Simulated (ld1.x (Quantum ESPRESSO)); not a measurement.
# La RRKJ: all-electron and pseudo phase curves

* Element: lanthanum
* Generator: ld1.x (Quantum ESPRESSO) 7.5
* Type: norm-conserving RRKJ (Kleinman–Bylander form)
* Functional: revPBE
* Relativity: fully relativistic
* Frozen core: [Kr] 4d10
* Valence charge: 11
* Reference configuration: 4f0 5s2 5p6 5d1 6s0 6p0 (charge +2)
* Partial waves: 5p (bound): rc 3.10 bohr; 5d (bound): rc 4.30 bohr; 4f (bound, empty): rc 1.15 bohr; 5s (bound): rc 2.45 bohr
* Local potential: the s channel
* Core correction: none

Open shells are filled in proportion to 2j + 1 (rel_dist='average').

The phase is arctan(r·u′/u) with u = r·R(r), unwrapped; energies in Ry, scanned from -6 to 5 Ry. A pole is an energy at which the radial function vanishes at the test radius. The pseudo phase is shifted by a multiple of π to meet the all-electron one at the reference energy, and phase errors are pseudo minus all-electron; the curves can meet again beyond the range given. Levels narrower than the energy grid can be missing from the lists of poles. n/a: not evaluated, since a narrow level or a reset projector energy made the automatic matching unsafe.

```json
{"channel": "s", "radius (bohr)": "4.66", "reference energy (Ry)": "-3.78", "poles, all-electron": "-0.59, 2.20", "poles, pseudo": "-0.87, 1.23, 4.38", "unbroken range about the reference energy with phases within 0.05 rad": "below -1.5", "phase error 1 Ry above the reference energy (rad)": "-0.000"}
{"channel": "p1/2", "radius (bohr)": "4.66", "reference energy (Ry)": "-2.69", "poles, all-electron": "-0.11, 2.80", "poles, pseudo": "-0.80, 0.88, 4.50", "unbroken range about the reference energy with phases within 0.05 rad": "n/a", "phase error 1 Ry above the reference energy (rad)": "n/a"}
{"channel": "p3/2", "radius (bohr)": "4.66", "reference energy (Ry)": "-2.51", "poles, all-electron": "-0.01, 2.96", "poles, pseudo": "-0.06, 2.87", "unbroken range about the reference energy with phases within 0.05 rad": "n/a", "phase error 1 Ry above the reference energy (rad)": "n/a"}
{"channel": "d3/2", "radius (bohr)": "4.66", "reference energy (Ry)": "-1.09", "poles, all-electron": "-1.01, 0.99, 4.17", "poles, pseudo": "-1.01, 1.25, 4.84", "unbroken range about the reference energy with phases within 0.05 rad": "below -0.4", "phase error 1 Ry above the reference energy (rad)": "+0.320"}
{"channel": "d5/2", "radius (bohr)": "4.66", "reference energy (Ry)": "-1.07", "poles, all-electron": "-0.99, 1.02, 4.21", "poles, pseudo": "-0.98, 1.26, 4.78", "unbroken range about the reference energy with phases within 0.05 rad": "below -0.3", "phase error 1 Ry above the reference energy (rad)": "+0.308"}
{"channel": "f5/2", "radius (bohr)": "4.66", "reference energy (Ry)": "-1.25", "poles, all-electron": "0.46, 2.67", "poles, pseudo": "0.42, 2.73", "unbroken range about the reference energy with phases within 0.05 rad": "below -0.3", "phase error 1 Ry above the reference energy (rad)": "-0.082"}
{"channel": "f7/2", "radius (bohr)": "4.66", "reference energy (Ry)": "-1.23", "poles, all-electron": "0.46, 2.68", "poles, pseudo": "0.42, 2.74", "unbroken range about the reference energy with phases within 0.05 rad": "below -0.3", "phase error 1 Ry above the reference energy (rad)": "-0.091"}
```

A Bessel basis up to 400 Ry misses an occupied level by 0.29 Ry, so cutoffs and ghosts were not judged.

Phases in the p1/2 channel:

```tsv
E (Ry)	all-electron	pseudo
-6.00	1.475	1.475
-5.48	1.469	1.469
-4.96	1.463	1.463
-4.44	1.455	1.455
-3.92	1.445	1.445
-3.40	1.431	1.431
-2.88	1.409	1.409
-2.36	-1.751	-1.752
-1.84	-1.804	-1.807
-1.32	-1.942	-1.992
-0.80	-3.428	-4.709
-0.28	-4.644	-5.389
0.24	-4.810	-7.617
0.76	-5.017	-7.829
1.28	-6.882	-7.922
1.80	-7.681	-8.039
2.32	-7.799	-8.594
2.84	-7.858	-10.670
3.36	-7.907	-10.881
3.88	-7.976	-10.949
4.40	-8.184	-10.989
4.92	-10.392	-11.022
```

Time and hardware: the calculation behind this needed 5.9 s of wall time on one thread (processor not recorded).
